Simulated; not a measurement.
Reading a saddle point

A first-order saddle point of C2H9NSi, singlet, PBE0-D4/def2-TZVP, with one imaginary mode of 1329i cm⁻¹:

```xyz
13
angstrom
Si -1.2444 0.2662 0.7729
C 0.6467 -0.4565 0.1996
C 0.9131 -0.5867 -1.2902
N -0.7456 1.8113 0.6443
H 0.3265 0.7852 0.4448
H -1.4974 -0.4526 2.0617
H -2.0342 -0.4633 -0.2674
H 1.5612 -0.3561 0.7949
H 0.1952 -1.3767 0.6117
H -0.0183 -0.7254 -1.8434
H 1.5648 -1.4348 -1.5117
H 1.3898 0.3163 -1.6752
H -1.0574 2.6729 1.0582
```

Computed with an electronic-structure code (basis: def2-TZVPP and def2-QZVPP); correlated methods freeze the cores. Extrapolation: Hartree–Fock as exp(−7.88 √X), correlation as X^−2.97.

Problem. Which contacts change along the imaginary mode, and what lies on either side? (A judgement: the text doesn't fix the answer.)

Solution. Computed: The step is C₂H₉NSi (CC[SiH2]N) → SiNH₃ ([NH][SiH2]) + C₂H₆ (CC), with the molecules in contact on both sides. Shortening one way: C2–H5; lengthening the same way: Si1–C2, N4–H5.
```json
{"pair": "C2–H5", "one side (Å)": "3.29", "saddle (Å)": "1.31", "other side (Å)": "1.09"}
{"pair": "Si1–C2", "one side (Å)": "1.87", "saddle (Å)": "2.10", "other side (Å)": "3.38"}
{"pair": "N4–H5", "one side (Å)": "1.01", "saddle (Å)": "1.50", "other side (Å)": "3.57"}
```

Problem. Which side is lower, and how far does the saddle lie above each? (Judge from chemistry; the value comes from the calculation.)

Solution. The calculation gives: The side with Si1–C2, N4–H5 short is lower by 2.128 eV; the saddle lies 3.581 eV above it and 1.453 eV above the other (CCSD(T) at an estimated basis limit (MP2 extrapolated from triple and quadruple zeta, plus CCSD(T) − MP2 in triple zeta); electronic energies).

T1 diagnostic: at most 0.016.

Labels in which every atom is bracketed show which atoms are joined, not bond orders.

For scale, one of the runs: CCSD(T)/def2-TZVPP, 261 basis functions, launched by `dft run in.yaml --threads 4 --pin off --events-out ev --progress --plain --max-ram 9574MiB`. Hardware: 4 CPU threads of an Arm Neoverse V2, shared host. Wall time 120 s; peak host memory 6.2 GiB.
